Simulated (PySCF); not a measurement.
Computed IR spectrum (relative IR intensity) of a molecule C4H3NO. Geometry optimised at B3LYP-D3(BJ)/def2-SVP. The values are those of a single conformer. The numbers are results of B3LYP-D3(BJ)/def2-SVP (PySCF), not measurements. Harmonic, unscaled wavenumbers; measured fundamentals usually lie a few per cent lower.

ν (cm⁻¹): 188 (vw), 417 (m), 565 (w), 663 (w), 711 (s), 923 (s), 933 (m), 978 (w), 1051 (m), 1160 (vs), 1217 (m), 1316 (vs), 1451 (w), 1666 (m), 2370 (w), 3068 (m), 3136 (w), 3294 (w) (against the strongest line: vs over 80 %, s over 45 %, m over 15 %, w over 4 %, vw less)

Problem. Which molecule gave these data?
A. C#C[C@@H]1N=CO1
B. C#CC1=NCO1
C. O=C1C=CC=N1
D. N#CC1=CCO1

Solution. D, N#CC1=CCO1
